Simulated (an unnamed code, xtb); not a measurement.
PBE against CCSD(T) for hydrogen selenide, multiplicity 1. Each level is taken at its own relaxed geometries (xtb for GFN1-xTB, GFN2-xTB; the unnamed code for the rest; where no basis is named, def2-TZVP; correlated levels with the program's default frozen cores; DFT functionals carry a dispersion term only where D3 is named; B3LYP without a tag has the VWN-RPA local term).

The structure compared is the lowest at CCSD(T) among those that both levels reach and that pass the checks made (modes over 15 cm⁻¹, clear bonding, no singlet with degenerate open orbitals and, where defined, T1 under 0.022 for singlets or 0.03 for open shells and <S²> within 0.1 of the pure value). Its geometry at PBE:

```xyz
3

Se     0.1439     0.6777    -0.0472
H     -1.0893    -0.1344    -0.1444
H      0.9453    -0.5432     0.1916
```
Charge 0, spin multiplicity 1.

```csv
quantity,GFN1-xTB,GFN2-xTB,B3LYP/6-31G*,HF,LDA/6-31G*,PBE,MP2,CCSD(T)
mean Se–H bond (Å),1.443,1.437,1.480,1.454,1.486,1.480,1.458,[?]
highest mode (cm⁻¹),2405,2121,2425,2584,2390,2377,2547,[?]
harmonic zero-point energy (kcal/mol),8.41,7.44,8.46,9.04,8.29,8.24,8.81,[?]
```

**Question.** Estimate the withheld CCSD(T) values from the levels shown.

**Answer.** 
- mean Se–H bond (Å), CCSD(T): 1.466
- highest mode (cm⁻¹), CCSD(T): 2470
- harmonic zero-point energy (kcal/mol), CCSD(T): 8.59

PBE − CCSD(T): mean Se–H bond (Å) +0.014; highest mode (cm⁻¹) -93; harmonic zero-point energy (kcal/mol) -0.35.

The ab initio and DFT runs are restricted. Only some starts were tried; other isomers or loose complexes may lie lower. Modes are matched by rank, not by symmetry. 

CCSD(T) is a level with limits of its own, so these are differences from it and not errors. Atoms up to krypton are treated without relativity. Differences are taken before rounding.
Bonds are judged by distance (1.2 times the sum of covalent radii, 1.32 for bridging hydrogen, 1.5 where pieces are held stiffly; atoms across a flat four-ring of two O, N, S or halogen bridges, and doubly bridged s-block atoms, are not joined).
